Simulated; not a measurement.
Reaction (substitution at a C–Si bond): `OC([SiH3])N[SiH3]` + NH₃ → `NC(O)N[SiH3]` + SiH₄

Computed with an electronic-structure code on PBE0-D4/def2-TZVP structures; ΔE is electronic, products minus reactants. CBS: MP2 limit from def2 TZ/QZ plus the TZ coupled-cluster correction, frozen cores. This one scheme is used for every species. DFT in def2-TZVPP. B3LYP here is the variant with VWN-RPA as its local correlation; programs differ in this. One conformer a species, not always the lowest.

**Question.** Is it downhill or uphill in electronic energy at CCSD(T)/CBS, and by how much? (Best estimate.)

**Answer.** The program gave: Uphill: ΔE = +3.1 kcal/mol.

**Question.** What do these levels give: PBE-D4, PBE, B3LYP, HF/def2-TZVPP, CCSD(T)/def2-TZVPP, CCSD/CBS(def2)? (Estimate.)

**Answer.** The calculation gave: PBE-D4 3.3, PBE 2.5, B3LYP 1.8, HF/def2-TZVPP -1.4, CCSD(T)/def2-TZVPP 1.7, CCSD/CBS(def2) 2.8 kcal/mol.

Largest T1 diagnostic among the species: 0.012.

In def2-TZVPP, CCSD(T) changes the Hartree–Fock value by +3.1 kcal/mol (the triples alone add +0.3 kcal/mol) and MP2 changes it by +3.9 kcal/mol. The D4 term adds +1.3 kcal/mol with B3LYP and +0.8 kcal/mol with PBE0; it sums over pairs of atoms, weighted by their polarisabilities, and B3LYP, whose exchange is more repulsive, gets the larger term. From PBE to PBE0 (25 % exact exchange), in def2-TZVPP and without D4, ΔE moves by −0.7 kcal/mol.

Wall-clock times of runs on species here (4 to 14 atoms): PBE0-D4/def2-TZVPP single point (4 runs), 0.45 to 4.7 s each; PBE-D4/def2-TZVPP single point (4 runs), 0.6 to 3.8 s each; PBE0-D4/def2-TZVP relaxation (4 runs), 2 s to 2.4 min each; CCSD(T)/def2-TZVPP single point (4 runs), 1 s to 16 min each. They ran on 2 to 4 threads of AMD EPYC 7R13 or Arm Neoverse V1 (where recorded). Some hosts were shared with other jobs. The program was a development build.
